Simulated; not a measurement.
The numbers below are computed, except where a source is named.
Species: U XXXII. Configuration: [Kr] 4d10 4f14 5s1. Code: a radial shooting solver on a logarithmic mesh with Libxc functionals. Model: scalar-relativistic Kohn-Sham, PBEsol, spin-polarised, spherical densities, point nucleus; open shells are filled with parallel spins first (spin-orbit coupling, left out, can overturn this in heavy ions).

Unscreened Slater integrals over Kohn-Sham orbitals (eV). They are taken over the spin-up orbitals. Empty in this configuration: 5p.

\begin{tabular}{lr}
integral & value \\ \hline
F0(5s,5s) & 40.060 \\
F0(5s,4f) & 47.904 \\
G3(5s,4f) & 5.6661 \\
F0(5s,4d) & 47.654 \\
G2(5s,4d) & 5.7780 \\
F0(5s,4p) & 47.925 \\
G1(5s,4p) & 4.7640 \\
F0(5s,5p) & 38.448 \\
G1(5s,5p) & 25.653 \\
F0(4f,4f) & 72.550 \\
F2(4f,4f) & 37.836 \\
F4(4f,4f) & 24.535 \\
F6(4f,4f) & 17.898 \\
F0(4f,4d) & 70.574 \\
F2(4f,4d) & 35.238 \\
F4(4f,4d) & 22.883 \\
G1(4f,4d) & 38.119 \\
G3(4f,4d) & 25.576 \\
G5(4f,4d) & 18.573 \\
F0(4f,4p) & 71.574 \\
F2(4f,4p) & 36.271 \\
G2(4f,4p) & 30.153 \\
G4(4f,4p) & 21.681 \\
F0(4f,5p) & 45.112 \\
F2(4f,5p) & 15.221 \\
G2(4f,5p) & 4.6864 \\
G4(4f,5p) & 4.4193 \\
F0(4d,4d) & 69.737 \\
F2(4d,4d) & 35.614 \\
F4(4d,4d) & 24.094 \\
F0(4d,4p) & 70.611 \\
F2(4d,4p) & 36.296 \\
G1(4d,4p) & 45.660 \\
G3(4d,4p) & 28.972 \\
F0(4d,5p) & 44.894 \\
F2(4d,5p) & 15.584 \\
G1(4d,5p) & 4.4434 \\
G3(4d,5p) & 4.5579 \\
F0(4p,4p) & 71.663 \\
F2(4p,4p) & 37.417 \\
F0(4p,5p) & 45.138 \\
F2(4p,5p) & 15.299 \\
G0(4p,5p) & 3.3188 \\
G2(4p,5p) & 4.3403 \\
F0(5p,5p) & 37.092 \\
F2(5p,5p) & 19.932 \\
\end{tabular}

The calculation behind this took 0.35 s (wall time) on one thread (processor not recorded).
